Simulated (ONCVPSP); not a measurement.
thorium ONCV: all-electron and pseudo phase curves

ONCVPSP 4.0.1 input, shortened (lines: element, Z, core and valence counts, functional; n l f; lmax; l rc ep ncon nbas qcut; lloc lpopt rc5 dvloc0; l nproj debl; icmod fcfact rcfact), BLYP, fully relativistic:

```
  Th 90.00   13    4  -106131      upf
    1    0    2.00
    2    0    2.00
    2    1    6.00
    3    0    2.00
    3    1    6.00
    3    2   10.00
    4    0    2.00
    4    1    6.00
    4    2   10.00
    4    3   14.00
    5    0    2.00
    5    1    6.00
    5    2   10.00
    6    0    2.00
    6    1    6.00
    6    2    2.00
    7    0    2.00
    3
    0    2.45    0.00    4    8    4.00
    1    3.25    0.00    3    6    5.40
    2    4.00    0.00    4    8    3.50
    3    3.95    0.24    4    9    3.10
    4    5    2.05    6.00
    0    2    3.10
    1    2    2.90
    2    1    2.30
    3    2    0.50
    3    5.00    1.10
```

Open shells are filled in proportion to 2j + 1.

In the f channel the program set the typed energies aside and used -0.117, 0.383 Ha (j = l + 1/2; the other j can differ).

The phase is arctan(r·R′/R) of the radial function R(r), unwrapped; energies in Ha, scanned from -3 to 5 Ha. A pole is an energy at which the radial function vanishes at the test radius. The pseudo phase is shifted by a multiple of π to meet the all-electron one at the reference energy, and phase errors are pseudo minus all-electron; the curves can meet again beyond the range given. Levels narrower than the energy grid can be missing from the lists of poles.

Question: For each channel, where are the poles, and over which energies does the pseudopotential scatter like the atom?

Answer:

| channel | radius (bohr) | reference energy (Ha) | poles, all-electron | poles, pseudo | unbroken range about the reference energy with phases within 0.05 rad | phase error 1 Ha above the reference energy (rad) |
| --- | --- | --- | --- | --- | --- | --- |
| s | 2.49 | -0.16 | -1.47, 3.08 | -1.47, 2.87 | below 3.6 | -0.006 |
| p3/2 | 3.29 | -0.78 | -0.68, 1.72 | -0.68, 1.72, 4.91 | below 3.0 | -0.036 |
| p1/2 | 3.29 | -1.06 | -1.02, 1.35, 4.81 | -1.02, 1.34, 4.52 | below 0.0 | -0.034 |
| d5/2 | 4.06 | -0.10 | 0.05, 1.53, 3.86 | 0.05, 1.28, 2.48 | below 0.4 | -0.061 |
| d3/2 | 4.06 | -0.12 | 0.02, 1.47, 3.78 | 0.02, 1.45, 3.35 | below 2.0 | +0.001 |
| f7/2 | 4.01 | -0.12 | -0.10, 1.02, 2.79 | -0.10, 1.06, 4.75 | below 1.3 | +0.009 |
| f5/2 | 4.01 | -0.12 | -0.12, 1.00, 2.77 | -0.12, 1.05, 4.75 | below 1.3 | +0.010 |

Phases in the s channel:

```csv
E (Ha),all-electron,pseudo
-2.98,1.294,1.294
-2.54,1.207,1.207
-2.10,0.846,0.845
-1.66,-1.372,-1.372
-1.22,-1.688,-1.688
-0.78,-1.822,-1.822
-0.34,-1.990,-1.990
0.10,-2.385,-2.385
0.54,-3.517,-3.522
0.98,-4.244,-4.250
1.42,-4.472,-4.478
1.86,-4.577,-4.584
2.30,-4.639,-4.649
2.74,-4.684,-4.699
3.18,-4.721,-4.747
3.62,-4.755,-4.805
4.06,-4.794,-4.918
4.50,-4.843,-5.546
4.94,-4.921,-7.517
```

Time and hardware: the ONCVPSP run behind this took 9.9 s (wall time) on one thread (processor not recorded).
